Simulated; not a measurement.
`[F][InH][CH2]I` + `N#CO` → `N#C[O][InH][F]` + `CI` at 700 K and 1 bar (ligand exchange at the In–C bond).

Gas-phase electronic energies from the program, PBE0-D4/def2-TZVP geometries. CCSD(T)/CBS adds triple-zeta CCSD(T) − MP2 to the extrapolated MP2 energy (def2 sets, frozen cores). This one scheme is used for every species. Elements past krypton have def2 core potentials. For I, In outer-core shells are correlated without core-valence functions, which leaves a few kJ/mol of doubt a bond. One conformer a species, not always the lowest.

```
         species  CCSD(T)/CBS energy (Eh)  H − E (kJ/mol)  S (J/(mol·K))
`[F][InH][CH2]I`               -626.92324           153.9          462.7
          `N#CO`               -168.48100            90.2          286.3
`N#C[O][InH][F]`               -458.13560           114.0          439.2
            `CI`               -337.29646           129.8          300.5
```

H − E and S are ideal-gas, rigid-rotor, harmonic terms from PBE0-D4/def2-TZVP, for one conformer and one mirror image of each species. 1 Eh = 2625.50 kJ/mol, R = 8.31446 J/(mol·K).

Problem. By hand: ΔE, ΔH, ΔS and ΔG.

Solution. ΔE = (-458.13560) + (-337.29646) − (-626.92324) − (-168.48100) = -0.02782 Eh = -73.0 kJ/mol. Δ(H − E) = 114.0 + 129.8 − 153.9 − 90.2 = -0.3, so ΔH = -73.3 kJ/mol. ΔS = 439.2 + 300.5 − 462.7 − 286.3 = -9.3 J/(mol·K). ΔG = -73.3 − 700 × (-9.3)/1000 = -66.8 kJ/mol.

Problem. By hand: the equilibrium constant, and the temperature at which ΔG would vanish if ΔH and ΔS stayed fixed.

Solution. log₁₀ K = −ΔG/(RT ln 10) = 5.0. ΔG = 0 at ΔH/ΔS = 7882 K, far beyond where these terms or the molecules hold.

The number of gas molecules stays the same, so ΔS is small and ΔH decides. A doubt of 5 kJ/mol in ΔE shifts log₁₀ K by 0.4 here. Other conformers and mirror images would add mixing entropy, several J/(mol·K) or more a flexible species. Modes under 60 cm⁻¹, often nearly free rotors, make the harmonic entropy too high. These are equilibria of isolated gas molecules and say nothing of rates. Largest T1 diagnostic: 0.017 (customary marks: 0.02 for closed shells, 0.045 for open ones).

Wall-clock times of runs on species here (4 to 7 atoms): PBE0-D4/def2-TZVP relaxation (4 runs), 3.8 s to 2 min each; PBE0-D4/def2-TZVP vibrational analysis (4 runs), 15 s to 3.4 min each. They ran on 2 to 4 threads of AMD EPYC 7R13 or Arm Neoverse V1. The hosts were shared with other jobs. The program was a development build.
